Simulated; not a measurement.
Calculated with an electronic-structure code (gas phase, PBE0-D4/def2-TZVP geometries, no zero-point term in ΔE). CCSD(T)/CBS adds triple-zeta CCSD(T) − MP2 to the extrapolated MP2 energy (def2 sets, frozen cores). This one scheme is used for every species. DFT in def2-TZVPP. B3LYP here is the variant with VWN-RPA as its local correlation; programs differ in this. def2 core potentials past Kr. For In outer-core shells are correlated without core-valence functions, which leaves a few kJ/mol of doubt a bond. Each species was taken in one conformer, which may not be the lowest.

Consider the ligand exchange at the In–C bond: `[CH3][In]([NH2])[Cl]` + `O[SiH3]` → `[NH2][In]([Cl])[O][SiH3]` + CH₄.

| level | ΔE (kcal/mol) |
| --- | --- |
| ωB97M-V | -12.4 |
| revPBE | -11.5 |
| B3LYP | -12.7 |
| r2SCANh | -12.9 |

Q: What does CCSD(T)/CBS give? (Estimate.)

A: The calculation gave: -13.6 kcal/mol. The listed levels differ from it by 1.2, 2.1, 0.9, 0.7 kcal/mol.

Largest T1 diagnostic among the species: 0.014.

At CCSD(T), def2-SVP lies −4.1 kcal/mol from the extrapolated value and def2-TZVPP +0.4 kcal/mol. The D4 term adds −0.9 kcal/mol with B3LYP and −0.6 kcal/mol with PBE0; it sums over pairs of atoms, weighted by their polarisabilities, and B3LYP, whose exchange is more repulsive, gets the larger term.

CCSD(T)/CBS has its own doubt, a few kJ/mol and more with outer-core shells, so smaller differences from it don't rank the levels.

Wall times of runs on species here (5 to 10 atoms): PBE0-D4/def2-TZVPP single point (4 runs), 0.25 to 4.4 s each; B97M-V/def2-TZVPP single point (4 runs), 1 to 12 s each; PBE0-D4/def2-TZVP relaxation (4 runs), 0.85 to 81 s each; PBE0-D4/def2-TZVP vibrational analysis (4 runs), 1.7 s to 3.5 min each. They ran on 2 to 4 threads of Arm Neoverse V1 (where recorded). Some hosts were shared, so the times are rough. The program was a development build.
